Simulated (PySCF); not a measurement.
Si(H)(F)(Br)(OMe) (CH4BrFOSi), SMILES [SiH](OC)(Br)F.

The structure is a stationary point at PBE0-D3(BJ)/def2-SVP. The structure was generated by enumeration, and PubChem lists no compound with its InChIKey, so it may never have been made. One conformer was computed; it need not be the lowest.

Two levels are set side by side: TDDFT-PBE/def2-SVPD (PySCF) and TDDFT-CAM-B3LYP/def2-SVPD (PySCF). Vertical, same geometry. The lowest singlet is HOMO→LUMO 97 % with PBE and HOMO→LUMO 57 %, HOMO−1→LUMO 25 % with the other functional; states are paired by order. Differences are taken from unrounded values.

| quantity | TDDFT-PBE |
|---|---|
| lowest singlet excitation (eV) | 6.67 |
| lowest triplet excitation (TDA) (eV) | 6.48 |

Task: These are the TDDFT-PBE values. What does TDDFT-CAM-B3LYP give? (Estimate from the structure and the level; the computed values follow.)

Result: 
```json
[
 {"quantity": "lowest singlet excitation (eV)", "TDDFT-CAM-B3LYP": "7.56", "TDDFT-PBE minus TDDFT-CAM-B3LYP": "-0.89"},
 {"quantity": "lowest triplet excitation (TDA) (eV)", "TDDFT-CAM-B3LYP": "7.04", "TDDFT-PBE minus TDDFT-CAM-B3LYP": "-0.56"}
]
```

Functionals without exact exchange tend to place singlet excitations lower, as here. Differences between two approximate levels are no errors against the true value.

Rough cost on one machine, each run with all the roots and properties that it gave: TDDFT-CAM-B3LYP against TDDFT-PBE about 8 times.
